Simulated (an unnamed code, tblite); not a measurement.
Redistribution: C2H6Si + Si(CH3)(SiH3)Cl2 → C2H8Si2 + SiH(CH3)Cl2

Species: C2H6Si (vinylsilane) `C=C[SiH3]`, singlet; Si(CH3)(SiH3)Cl2, singlet; C2H8Si2 `C=C[SiH2][SiH3]`, singlet; SiH(CH3)Cl2 (methyldichlorosilane), singlet. The partners trade H for SiH3; both sit on Si, so the bond types are kept.

Shapes, held fixed at every level: PBE0-D4/def2-TZVP. Flexible molecules stand in one conformer, not always the lowest. Programs: unnamed code, tblite 0.8.0. The zero-point and thermal change to 298 K, harmonic and unscaled (PBE0-D4/def2-TZVP), is +0.4 kJ/mol.

| level | kind | ΔH(298 K) (kJ/mol) | less CCSD(T)/CBS estimate |
| --- | --- | --- | --- |
| GFN1-xTB | semi-empirical | -2.0 | -0.4 |
| HF/def2-TZVPP | Hartree–Fock | -4.2 | -2.6 |
| PBE0-D4/def2-TZVPP | global hybrid | -1.8 | -0.2 |
| wB97M-V/def2-TZVPP | range-separated hybrid | -1.0 | +0.6 |
| MP2/def2-SVP | perturbation theory | -1.7 | -0.1 |
| MP2/def2-TZVPP | perturbation theory | -1.2 | +0.4 |
| CCSD(T)/def2-TZVPP | coupled cluster or CI | -2.3 | -0.7 |
| CCSD/def2-TZVPP | coupled cluster or CI | -3.0 | -1.4 |
| CCSD(T)/CBS estimate | coupled cluster or CI | -1.6 | 0.0 |

The highest level, CCSD(T)/CBS estimate, gives ΔH(298 K) = -1.6 kJ/mol; the levels span -4.2 to -1.0. That is about zero within the method's error. The column of differences is taken from that level and isn't an error. No measured value is set beside it here. The CBS estimate extrapolates MP2 from def2-TZVPP and def2-QZVPP and adds CCSD(T) − MP2 in the triple-zeta set, cores frozen.

Run times (inputs of 8 to 12 atoms), wall time on Intel Xeon at 2.5 GHz (Skylake/Cascade Lake) or Intel Xeon at 2.7 GHz (where recorded): PBE0-D4/def2-TZVP vibrational analysis in the unnamed code (4 runs), 65 s to 3.2 min each on 2 to 4 threads. Each time covers all that its run computed. Some hosts were shared with other jobs. The unnamed code was a development build.
